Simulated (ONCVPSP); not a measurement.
**Varying the ONCV potential for Pm**

Base potential:

Pm (Z = 61), optimised norm-conserving Vanderbilt (ONCV), made with ONCVPSP 4.0.1 (PBE, fully relativistic). Core [Kr] 4d10, reference 4f5 5s2 5p6 6s1 (charge +1). Waves: 5s+6s: rc 2.60 bohr, ncon 5, nbas 8, qcut 4.8 1/bohr, 2 projectors; 5p: rc 2.05 bohr, ncon 4, nbas 9, qcut 7.4 1/bohr, 2 projectors, debl 2.4 Ha; d scattering state at 0.02 Ha: rc 2.15 bohr, ncon 4, nbas 7, qcut 4.5 1/bohr, 3 projectors, debl 3.8 Ha; 4f: rc 1.10 bohr, ncon 4, nbas 8, qcut 16 1/bohr, 3 projectors, debl 1.1 Ha. Local part: polynomial inside 0.80 bohr (lpopt 5, dvloc0 3 Ha). Core correction: none.

Open shells are filled in proportion to 2j + 1.

In the d channel the program set the typed energies aside and used 0.050, 3.850, 7.650 Ha (j = l + 1/2; the other j can differ).

Cutoffs, loose and tight: the cutoffs (Ha) at which the residual kinetic energy of the hardest occupied pseudo-wave falls to 1 and 0.1 mHa per electron. They do not see the model core or the augmentation charge, which bear on the density cutoff. Test errors are all-electron minus pseudo excitation energies from the reference, over the configurations 4f5 5s2 5p6 6s2; 4f5 5s2 5p6 6s0; 4f4 5s2 5p6 6s0; 4f5 5s2 5p6 5d1 6s0. A dash means not determined; rows that change the core or the reference have their own tests.

A true bound ghost makes a file unfit for plane-wave use even where its test errors are small: the radial tests pick states by their node count and pass the ghost by.

| change | outcome | cutoff, loose | cutoff, tight | bound ghosts | GHOST(+) flags above zero | largest test error (meV) |
| --- | --- | --- | --- | --- | --- | --- |
| base | generated, projector energies reset by the program | 104 Ha | 115 Ha | s, p3/2, p1/2 | d5/2, d3/2 | tests left out (the all-electron energies of this program are off by 10 to 40 meV for near-neutral 4f atoms) |
| local potential polynomial inside 0.70 bohr (lpopt 5, dvloc0 2 Ha) | failed: oncvpsp_r: lschvkbb convergence ERROR, n= 4 l= 3 | – | – | – | – | – |
| s: qcut 4.7; p: qcut 7.2; d: qcut 4.4; f: qcut 15.6 | generated, projector energies reset by the program | 101 Ha | 111 Ha | s, p3/2, p1/2 | d5/2, d3/2 | tests left out (the all-electron energies of this program are off by 10 to 40 meV for near-neutral 4f atoms) |

(1) What comes out with this change to the base: all radii scaled by about 1.28 (s 3.32, p 2.62, d 2.74, f 1.40 bohr); local potential polynomial inside 1.02 bohr (lpopt 5, dvloc0 3 Ha)?

## Answers

(1) outcome: failed: ERROR pspot: first pseudo wave function has node, program will stop. Cause: the optimised pseudo-wave of the first projector has a node, so the radial equation cannot be inverted for a potential.

Cost: 4 timed runs behind this (2 unconverged or failed) lasted 2.5 to 8.7 s of wall time each, on one thread (processor not recorded).
